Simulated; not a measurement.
Results of a calculation; reference values are marked as such.
Species: the francium ion Fr53+. Configuration: [Ar] 3d10 4s2 4p4.

Level of theory: scalar-relativistic Kohn-Sham, BLYP, spin-polarised, spherical densities, finite nucleus; open shells are filled with parallel spins first (spin-orbit coupling, left out, can overturn this in heavy ions); Fermi nuclear charge, rms radius 5.6951 fm (a radial shooting solver on a logarithmic mesh with Libxc functionals).

Energy parts (hartree):
total: -22104.4759
kinetic: 25731.6969
electron-nucleus: -51541.2800
Hartree: 4018.3972
exchange-correlation: -313.2900

Orbitals (lengths in bohr, moments of r in powers of bohr; r(max) is where P^2 peaks):
orbital  occ.  eigenvalue (hartree)  <1/r>       <r^4>      <r>    r(max)
1s up       1             -3830.946  111.3   2.624e-07  0.01480  0.008955
1s down     1             -3830.847  111.3   2.624e-07  0.01480  0.008955
2s up       1             -787.9169  26.24  0.00003665  0.06214   0.05250
2s down     1             -787.8631  26.24  0.00003664  0.06214   0.05250
2p up       3             -683.0007  22.53  0.00003163  0.05709   0.04422
2p down     3             -682.9192  22.53  0.00003163  0.05709   0.04423
3s up       1             -270.0573  9.867    0.001219   0.1581    0.1472
3s down     1             -269.9729  9.867    0.001218   0.1581    0.1472
3p up       3             -240.2274  8.816    0.001367   0.1603    0.1481
3p down     3             -240.1321  8.817    0.001364   0.1603    0.1482
3d up       5             -213.1154  8.229    0.001011   0.1447    0.1203
3d down     5             -213.0266  8.230    0.001009   0.1447    0.1204
4s up       1             -129.8047  4.808     0.01717   0.3147    0.3112
4s down     1             -129.3937  4.812     0.01718   0.3147    0.3110
4p up       3             -118.6344  4.405     0.02035   0.3263    0.3235
4p down     1             -118.2208  4.406     0.02038   0.3263    0.3233
4d up       0             -107.8638  4.126     0.02039   0.3221    0.3161
4d down     0             -107.4739  4.130     0.02041   0.3220    0.3157
5s up       0             -76.14893  2.810      0.1345   0.5326    0.5497
5s down     0             -75.97260  2.801      0.1359   0.5340    0.5505

The highest occupied level is 4p down at -3217.0 eV. The spin density at the nucleus is -79.66 e/bohr^3 (1s -68.14, 2s 19.06, 3s 11.32, 4s -41.90). For comparison, the ionisation energy in NIST's Atomic Spectra Database is 3190 eV (theoretical). In exact Kohn-Sham theory the highest level is minus the ionisation energy, but local and semilocal functionals leave it too shallow, through self-interaction and a potential that decays too fast; potentials with the right tail come closer. Summed over all electrons, <r^2> = 1.218 bohr^2, which gives a Langevin (diamagnetic) susceptibility term of -0.965 x 10^-6 cm^3/mol. The density falls to 0.001 e/bohr^3 at r = 0.83 bohr.

Run time: the run behind this took 0.19 s (wall time) on one thread (processor not recorded).
